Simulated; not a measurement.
Values are calculated unless marked as measured or tabulated.
V8+, 15 electrons, occupied as [Ne] 3s2 3p3.

Code: a radial shooting solver on a logarithmic mesh with Libxc functionals. Model: scalar-relativistic Kohn-Sham, PBE, spin-unpolarised, spherical densities, finite nucleus; Fermi nuclear charge, rms radius 3.6002 fm.

Energy parts (eV):
part                      energy
total                 -25203.974
kinetic                25449.990
electron-nucleus      -57389.123
Hartree                 7824.852
exchange-correlation   -1089.694

Orbitals (lengths in bohr, moments of r in powers of bohr; r(90%) holds 90 % of the orbital's charge):
| orbital | occ. | eigenvalue (eV) | <r> | r(90%) | <r^4> |
|---|---|---|---|---|---|
| 1s | 2 | -5542.518 | 0.06643 | 0.119 | 0.00009065 |
| 2s | 2 | -775.5577 | 0.3068 | 0.476 | 0.02157 |
| 2p | 6 | -676.9060 | 0.2724 | 0.447 | 0.01696 |
| 3s | 2 | -217.1801 | 0.8551 | 1.25 | 1.043 |
| 3p | 3 | -189.1017 | 0.8704 | 1.30 | 1.194 |
| 3d | 0 | -146.8525 | 0.8597 | 1.34 | 1.320 |
| 4s | 0 | -95.2053 | 1.791 | 2.53 | 17.99 |

The highest occupied level is 3p at -189.10 eV. The electron density at the nucleus is 9979 e/bohr^3 (large components only).

Run time: the run behind this needed 0.06 s (wall time) on one thread of Arm Neoverse V2. The host was shared with other jobs, which can slow a run.
